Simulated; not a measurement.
Competing steps

Reactants: CH₆Si ([CH3][SiH3]) + H₂O + NH₃ (brackets give SMILES or just the links). Saddle points were found for several chosen steps; others may exist. Gas-phase electronic energies, without zero-point energy, by CCSD(T) at an estimated basis limit (MP2 extrapolated from triple and quadruple zeta, plus CCSD(T) − MP2 in triple zeta); the program, def2-TZVPP and QZVPP, frozen cores, on PBE0-D4/def2-TZVP structures. Extrapolation: Hartree–Fock as exp(−7.88 √X), correlation as X^−2.97. No counterpoise correction.

Task: Rank the steps by the energy of their saddle points, lowest first, and give each saddle's height above the lowest. (To be estimated.)
A. ligand exchange through a proton shuttle, to CH₇NSi ([CH3][SiH2][NH2]) + H₂O + H₂ (breaks or loosens H–N, H–O, H–Si; forms H–H, H–O, N–Si)
B. ligand exchange through a proton shuttle, to SiNH₅ ([NH2][SiH3]) + CH₄ + H₂O (breaks or loosens C–Si, H–N, H–O; forms C–H, H–O, N–Si)
C. ligand exchange through a proton shuttle, to CH₆OSi ([CH3][SiH2][OH]) + NH₃ + H₂ (breaks or loosens H–N, H–O, H–Si; forms H–H, H–N, O–Si)

Result: By the calculation: C (0.00 kcal/mol), A (11.91 kcal/mol), B (25.30 kcal/mol). Heights count from the lowest.

The lowest of these saddles lies at 22.01 kcal/mol relative to the separated reactants.

Task: Does the lowest of these saddles lead to the lowest end structure (the products still in contact)? (Judge from chemistry; the calculation decides.)

Result: By the calculation: Yes. Relative to the separated reactants, the ends lie at -21.13 (CH₆OSi ([CH3][SiH2][OH]) + NH₃ + H₂); -13.20 (CH₇NSi ([CH3][SiH2][NH2]) + H₂O + H₂); -18.25 (SiNH₅ ([NH2][SiH3]) + CH₄ + H₂O) kcal/mol.

T1 diagnostic: at most 0.012.

For scale, one of the runs: CCSD(T)/def2-TZVPP, 289 basis functions, launched by `dft run in.yaml --threads 8 --pin off --events-out ev --progress --plain --max-ram 19148MiB`. Hardware: 8 CPU threads of an Arm Neoverse V1, shared host. Wall time 2.4 min; peak host memory 9.1 GiB.
